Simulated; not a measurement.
The numbers below are computed, except where a source is named.
Q: All-electron atom: Rf+ in [Rn] 5f14 7s2 6f1 (not the ground configuration). Level of theory: Dirac Kohn-Sham, LDA (Slater exchange, Perdew-Wang correlation), spin-unpolarised, spherical densities, finite nucleus; open shells fill j = l - 1/2 first; Fermi nuclear charge, rms radius 5.95 fm (estimated from 0.836 A^(1/3) + 0.57 fm) (a radial shooting solver on a logarithmic mesh with Libxc functionals). Some entries of the table are withheld. Estimate them.

orbital,occ.,eigenvalue (hartree),<r^2> (bohr^2)
1s1/2,2,-5770.549,0.0001816
2s1/2,2,-1132.606,0.002616
2p1/2,2,-1099.521,0.001737
2p3/2,4,-835.5149,0.002888
3s1/2,2,-297.0564,0.01707
3p1/2,2,-281.2995,0.01507
3p3/2,4,-218.5649,0.02106
3d3/2,4,-193.7169,0.01555
3d5/2,6,-182.0529,0.01710
4s1/2,2,-81.28405,(1)
4p1/2,2,-73.80190,0.07577
4p3/2,4,-56.46605,0.1009
4d3/2,4,(2),0.09721
4d5/2,6,(3),0.1047
4f5/2,6,-26.12660,0.09263
4f7/2,8,-25.27380,0.09599
5s1/2,2,-19.67310,0.3094
5p1/2,2,-16.48364,0.3262
5p3/2,4,-11.80897,0.4351
5d3/2,4,(4),0.5146
5d5/2,6,(5),0.5580
6s1/2,2,-3.37136,1.457
6p1/2,2,-2.37314,1.766
6p3/2,4,-1.60595,2.585
5f5/2,6,(6),1.027
5f7/2,8,(7),1.095
7s1/2,2,-0.61580,9.065
6f5/2,1,-0.09350,67.45
6f7/2,0,-0.09315,68.18

A: 
(1) 4s1/2 <r^2> (bohr^2): 0.07737
(2) 4d3/2 eigenvalue (hartree): -44.67551
(3) 4d5/2 eigenvalue (hartree): -41.67514
(4) 5d3/2 eigenvalue (hartree): -7.14554
(5) 5d5/2 eigenvalue (hartree): -6.46336
(6) 5f5/2 eigenvalue (hartree): -1.24202
(7) 5f7/2 eigenvalue (hartree): -1.13159

Timing: the calculation behind this took 0.21 s of wall time on one thread of Arm Neoverse V2. The host was shared with other jobs.
